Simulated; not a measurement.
All-electron atom: the einsteinium ion Es2+ in [Rn] 5f11.

Calculated with a radial shooting solver on a logarithmic mesh with Libxc functionals: Dirac Kohn-Sham, PBEsol, spin-unpolarised, spherical densities, point nucleus; open shells fill j = l - 1/2 first.

Energy parts (hartree):
total: -33998.4175
kinetic: 43751.9031
electron-nucleus: -89701.3324
Hartree: 12493.2682
exchange-correlation: -542.2563

Orbitals (lengths in bohr, moments of r in powers of bohr; <r^-3> diverges for s and p1/2; r(max) is where P^2 peaks):
| orbital | occ. | eigenvalue (hartree) | r(max) | <r^-3> | <r^2> | <r> |
|---|---|---|---|---|---|---|
| 1s1/2 | 2 | -5106.052 | 0.007035 | - | 0.0002105 | 0.01217 |
| 2s1/2 | 2 | -981.5399 | 0.04316 | - | 0.003064 | 0.05022 |
| 2p1/2 | 2 | -948.1627 | 0.03012 | - | 0.002076 | 0.04024 |
| 2p3/2 | 4 | -744.0244 | 0.04003 | 46270 | 0.003234 | 0.05149 |
| 3s1/2 | 2 | -253.7391 | 0.1225 | - | 0.01991 | 0.1313 |
| 3p1/2 | 2 | -238.6650 | 0.1129 | - | 0.01776 | 0.1229 |
| 3p3/2 | 4 | -190.7207 | 0.1324 | 11850 | 0.02380 | 0.1430 |
| 3d3/2 | 4 | -167.7549 | 0.1011 | 2126 | 0.01769 | 0.1227 |
| 3d5/2 | 6 | -158.4864 | 0.1062 | 1562 | 0.01927 | 0.1285 |
| 4s1/2 | 2 | -67.64881 | 0.2716 | - | 0.09098 | 0.2836 |
| 4p1/2 | 2 | -60.73473 | 0.2670 | - | 0.08997 | 0.2808 |
| 4p3/2 | 4 | -47.77564 | 0.3040 | 3257 | 0.1159 | 0.3194 |
| 4d3/2 | 4 | -37.06196 | 0.2907 | 557.3 | 0.1131 | 0.3133 |
| 4d5/2 | 6 | -34.75279 | 0.3009 | 397.2 | 0.1210 | 0.3244 |
| 4f5/2 | 6 | -20.63052 | 0.2515 | 102.5 | 0.1101 | 0.3076 |
| 4f7/2 | 8 | -19.99329 | 0.2559 | 94.92 | 0.1138 | 0.3129 |
| 5s1/2 | 2 | -15.85554 | 0.5537 | - | 0.3736 | 0.5779 |
| 5p1/2 | 2 | -13.03115 | 0.5657 | - | 0.3995 | 0.5962 |
| 5p3/2 | 4 | -9.69998 | 0.6397 | 831.9 | 0.5158 | 0.6777 |
| 5d3/2 | 4 | -5.62090 | 0.6786 | 121.4 | 0.6275 | 0.7431 |
| 5d5/2 | 6 | -5.12852 | 0.7019 | 84.81 | 0.6759 | 0.7712 |
| 6s1/2 | 2 | -2.65872 | 1.165 | - | 1.830 | 1.279 |
| 6p1/2 | 2 | -1.82903 | 1.265 | - | 2.295 | 1.428 |
| 6p3/2 | 4 | -1.31930 | 1.484 | 117.5 | 3.253 | 1.698 |
| 5f5/2 | 6 | -0.72403 | 0.8410 | 11.20 | 1.573 | 1.128 |
| 5f7/2 | 5 | -0.65833 | 0.8592 | 9.955 | 1.707 | 1.171 |

The highest occupied level is 5f7/2 at -17.914 eV. For comparison, the ionisation energy in NIST's Atomic Spectra Database is 22.7 eV (semi-empirical). In exact Kohn-Sham theory the highest level is minus the ionisation energy, but local and semilocal functionals leave it too shallow, through self-interaction and a potential that decays too fast; potentials with the right tail come closer. The density falls to 0.001 e/bohr^3 at r = 3.55 bohr.

Beside tabulated values, note that spin-unpolarised runs miss the spin-polarisation part of the exchange energy of open shells.

Cost: the run behind this took 0.21 s of wall time on one thread of Intel Xeon Platinum 8375C. The host was shared with other jobs.
